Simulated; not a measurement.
Mean radius of the outermost occupied orbital (bohr) across the periodic table, ions of charge +2 in their NIST ground configurations, period by period with the f blocks last; some elements are not shown. Method: Dirac Kohn-Sham, PBE, spin-unpolarised, spherical densities, finite nucleus; open shells are shared between the two j in proportion to 2j + 1; Fermi nuclear charge, rms radius of each element as measured or else 0.836 A^(1/3) + 0.57 fm; computed with a radial shooting solver on a logarithmic mesh with Libxc functionals.

Be 0.417(1s)  B 1.64(2s)  C 1.36(2s)  N 1.17(2s)  O 1.03(2s)  F 0.918(2s)  Ne 0.829(2s)
Mg 0.695(2s)  Al 2.20(3s)  Si 1.95(3s)  P 1.97(3p)  S 1.77(3p)  Cl 1.60(3p)  Ar 1.47(3p)
K 1.36(3p)  Ca 1.26(3p)  Sc 1.57(3d)  Ti 1.43(3d)  V 1.32(3d)  Cr 1.23(3d)  Mn 1.15(3d)  Fe 1.08(3d)  Co 1.02(3d)  Ni 0.971(3d)  Cu 0.925(3d)  Zn 0.883(3d)  Ga 2.08(4s)  Ge 1.94(4s)  As 2.16(4p)  Se 2.00(4p)  Br 1.86(4p)  Kr 1.75(4p)
Rb 1.65(4p)  Sr 1.56(4p)  Zr 2.02(4d)  Nb 1.86(4d)  Mo 1.73(4d)  Tc 1.62(4d)  Ru 1.53(4d)  Rh 1.45(4d)  Pd 1.38(4d)  Ag 1.32(4d)  Cd 1.26(4d)  In 2.34(5s)  Sn 2.22(5s)  Sb 2.52(5p)  Te 2.37(5p)  I 2.23(5p)  Xe 2.12(5p)
Cs 2.01(5p)  Ba 1.92(5p)  Lu 3.06(6s)  Hf 2.14(5d)  Ta 2.01(5d)  W 1.90(5d)  Re 1.81(5d)  Os 1.72(5d)  Ir 1.65(5d)  Pt 1.58(5d)  Au 1.52(5d)  Hg 1.47(5d)  Tl 2.28(6s)  Pb 2.18(6s)  Bi 2.70(6p)  Po 2.55(6p)  At 2.43(6p)  Rn 2.32(6p)
Fr 2.22(6p)  Ra 2.13(6p)  Lr 3.00(7s)  Rf 2.84(7s)  Db 2.77(7s)  Sg 2.67(7s)  Bh 2.58(7s)  Hs 2.50(7s)
La 2.60(5d)  Ce 1.82(5p)  Pr 1.78(5p)  Nd 1.74(5p)  Pm 1.71(5p)  Sm 1.68(5p)  Eu 1.65(5p)  Gd 2.39(5d)  Tb 1.59(5p)  Dy 1.57(5p)  Ho 1.54(5p)  Er 1.52(5p)  Tm 1.50(5p)  Yb 1.48(5p)
Ac 3.71(7s)  Th 2.92(6d)  Pa 2.86(6d)  U 1.91(6p)  Np 1.87(6p)  Pu 1.84(6p)  Am 1.80(6p)  Cm 1.77(6p)  Bk 1.75(6p)  Cf 1.72(6p)  Es 1.70(6p)  Fm 1.68(6p)  Md 1.65(6p)  No 1.63(6p)

Run times: 103 timed runs behind this needed 0.02 to 2.5 s of wall time each (median 0.1 s), on one thread (processor not recorded).
